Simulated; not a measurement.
B III, configuration [He] 2s1.

Calculated with a radial shooting solver on a logarithmic mesh with Libxc functionals: scalar-relativistic Kohn-Sham, r2SCAN, spin-polarised, spherical densities, finite nucleus; open shells are filled with parallel spins first; meta-GGA in the generalised Kohn-Sham scheme; Fermi nuclear charge, rms radius 2.406 fm.

Energy parts (eV):
total: -637.622
kinetic: 636.706
electron-nucleus: -1391.902
Hartree: 206.751
exchange-correlation: -89.178

Orbitals (lengths in bohr, moments of r in powers of bohr; <r^-3> diverges for s and p1/2):
| orbital | occ. | eigenvalue (eV) | <r^-3> | <r^2> |
|---|---|---|---|---|
| 1s up | 1 | -214.3508 | - | 0.1444 |
| 1s down | 1 | -213.7011 | - | 0.1448 |
| 2s up | 1 | -32.9187 | - | 3.092 |

The highest occupied level is 2s up at -32.919 eV. The spin density at the nucleus is 2.567 e/bohr^3 (1s 0.214, 2s 2.353). For comparison, the ionisation energy in NIST's Atomic Spectra Database is 37.931 eV (measured). In exact Kohn-Sham theory the highest level is minus the ionisation energy, but local and semilocal functionals leave it too shallow, through self-interaction and a potential that decays too fast; potentials with the right tail come closer. Spin moment in Bohr magnetons: 1. Summed over all electrons, <r^2> = 3.381 bohr^2, which gives a Langevin (diamagnetic) susceptibility term of -2.68 x 10^-6 cm^3/mol. The electron density at the nucleus is 72.61 e/bohr^3 (large components only).

The calculation behind this took 0.13 s on one thread (processor not recorded).
